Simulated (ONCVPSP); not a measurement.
# neptunium (Np): variants of one ONCV potential

Base potential:

neptunium (Np), optimised norm-conserving Vanderbilt (ONCV), made with ONCVPSP 4.0.1 (PBE, scalar-relativistic). Core [Xe] 4f14 5d10, reference 5f4 6s2 6p6 6d1 (charge +2). Waves: 6s: rc 1.50 bohr, ncon 4, nbas 7, qcut 3.8 1/bohr, 2 projectors, debl 1.8 Ha; 6p: rc 2.10 bohr, ncon 3, nbas 6, qcut 3.6 1/bohr, 2 projectors, debl 3.7 Ha; 6d: rc 2.95 bohr, ncon 3, nbas 6, qcut 3.1 1/bohr, 2 projectors, debl 2.6 Ha; 5f: rc 1.50 bohr, ncon 4, nbas 9, qcut 9.5 1/bohr, 2 projectors, debl 3 Ha. Local part: polynomial inside 1.40 bohr (lpopt 2, dvloc0 6 Ha). Core correction: none.

In the s channel the program set the typed energies aside and used -2.325, 0.250 Ha.

Cutoffs, loose and tight: the cutoffs (Ha) at which the residual kinetic energy of the hardest occupied pseudo-wave falls to 1 and 0.1 mHa per electron. They do not see the model core or the augmentation charge, which bear on the density cutoff. Test errors are all-electron minus pseudo excitation energies from the reference, over the configurations 5f4 6s2 6p6 6d1 7s2; 5f4 6s2 6p6 6d1 7s1; 5f4 6s2 6p6 6d0; 5f5 6s2 6p6 6d0 7s2. A dash means not determined; rows that change the core or the reference have their own tests. The largest error is taken over the tests solved by every variant that gives reliable tests at all: 5f4 6s2 6p6 6d0; 5f4 6s2 6p6 6d1 7s1; 5f4 6s2 6p6 6d1 7s2.

A true bound ghost makes a file unfit for plane-wave use even where its test errors are small: the radial tests pick states by their node count and pass the ghost by.

```csv
change,outcome,"cutoff, loose","cutoff, tight",bound ghosts,GHOST(+) flags above zero,largest test error (meV)
base,"generated, projector energies reset by the program",50 Ha,58 Ha,none,s,+11
"all radii scaled by about 0.79 (s 1.18, p 1.66, d 2.32, f 1.18 bohr); local potential polynomial inside 1.10 bohr (lpopt 2, dvloc0 6 Ha)","generated, projector energies reset by the program",110 Ha,243 Ha,s,p,-12
"all radii scaled by about 0.88 (s 1.32, p 1.84, d 2.58, f 1.32 bohr); local potential polynomial inside 1.22 bohr (lpopt 2, dvloc0 6 Ha)","generated, projector energies reset by the program",48 Ha,181 Ha,none,s,+12
"all radii scaled by about 0.93 (s 1.40, p 1.94, d 2.74, f 1.40 bohr); local potential polynomial inside 1.30 bohr (lpopt 2, dvloc0 6 Ha)","generated, projector energies reset by the program",53 Ha,123 Ha,none,s,+12
"all radii scaled by about 1.07 (s 1.60, p 2.26, d 3.16, f 1.60 bohr); local potential polynomial inside 1.50 bohr (lpopt 2, dvloc0 6 Ha)","generated, projector energies reset by the program",45 Ha,53 Ha,none,d,+8.6
"all radii scaled by about 1.16 (s 1.74, p 2.44, d 3.42, f 1.74 bohr); local potential polynomial inside 1.62 bohr (lpopt 2, dvloc0 6 Ha)","generated, projector energies reset by the program",38 Ha,45 Ha,none,none,+17
"all radii scaled by about 1.22 (s 1.84, p 2.56, d 3.60, f 1.84 bohr); local potential polynomial inside 1.70 bohr (lpopt 2, dvloc0 6 Ha)","generated, projector energies reset by the program",35 Ha,39 Ha,none,d,+31
"all radii scaled by about 1.32 (s 1.98, p 2.76, d 3.88, f 1.98 bohr); local potential polynomial inside 1.84 bohr (lpopt 2, dvloc0 6 Ha)","generated, projector energies reset by the program",33 Ha,37 Ha,none,none,+53
```

Reading the sweep of the scale of all radii (base = 1) (base included, trends over the rows without a ghost): The loose cutoff falls from 48 Ha at 0.88 to 33 Ha at 1.32, with one reversal. A larger radius leaves more room for a smooth pseudo-wave, so fewer plane waves are needed; a smaller one forces it to follow the all-electron wave where it bends sharply. Bound ghosts are found at 0.79.

Run times: 7 timed runs behind this took 5.6 to 6.1 s of wall time each (median 5.8 s), on one thread (processor not recorded).
